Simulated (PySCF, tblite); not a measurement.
Isomers of C9H7ClO2, one GFN2-xTB conformer each. Single-point energies are computed at PBE0/pcSseg-1 (PySCF, gas phase, no added dispersion term), electronic only.

Question: Rank them by PBE0/pcSseg-1 energy, lowest first (kcal/mol).
A. `[CH3:1][c:2]1[c:3]([CH:4]=[O:5])[cH:6][cH:7][cH:8][c:9]1[C:10](=[O:11])[Cl:12]` with C2–C3–C4–O5 174°, C8–C9–C10–O11 -148°
B. `[CH3:1][c:2]1[cH:3][cH:4][c:5]([CH:6]=[O:7])[cH:8][c:9]1[C:10](=[O:11])[Cl:12]` with C4–C5–C6–O7 -178°, C8–C9–C10–O11 -161°

Answer: B (0.0), A (4.2).

GFN2-xTB itself gives, in the same order: 0.0, 2.6. Both levels put the same isomer lowest.

Question: Which frontier levels, dipoles and rotational constants go with these structures?

Answer: 
```json
{"SMILES": "Cc1ccc(C=O)cc1C(=O)Cl", "HOMO (eV, PBE0/pcSseg-1)": "-7.88", "LUMO (eV)": "-2.48", "dipole (D)": "4.97", "A, B, C (MHz)": "1066, 673.4, 418.4"}
{"SMILES": "Cc1c(C=O)cccc1C(=O)Cl", "HOMO (eV, PBE0/pcSseg-1)": "-7.87", "LUMO (eV)": "-2.52", "dipole (D)": "0.87", "A, B, C (MHz)": "1769, 496.8, 399.8"}
```

Question: What happens when harmonic zero-point energies from GFN2-xTB frequencies are added?

Answer: 
```tsv
SMILES	ZPE (kcal/mol)	electronic (kcal/mol)	with ZPE (kcal/mol)
Cc1ccc(C=O)cc1C(=O)Cl	83.6	0.0	0.0
Cc1c(C=O)cccc1C(=O)Cl	83.6	4.2	4.2
```

The zero-point energies span 0.0 kcal/mol. The order is unchanged.

Question: As an exercise, what shares would exp(−E/RT) give at 1000 K from these electronic energies alone (no entropy, no degeneracies)?

Answer: RT = 1.987 kcal/mol: Cc1ccc(C=O)cc1C(=O)Cl 89.0 %, Cc1c(C=O)cccc1C(=O)Cl 11.0 %.

Wall times with 19 atoms in the input, where recorded: PBE0/pcSseg-1 NMR shielding in PySCF (2 runs), 98 s to 3 min each. They ran on one thread of Arm Neoverse N1 (where recorded). Some hosts were shared with other jobs, which can slow a run.
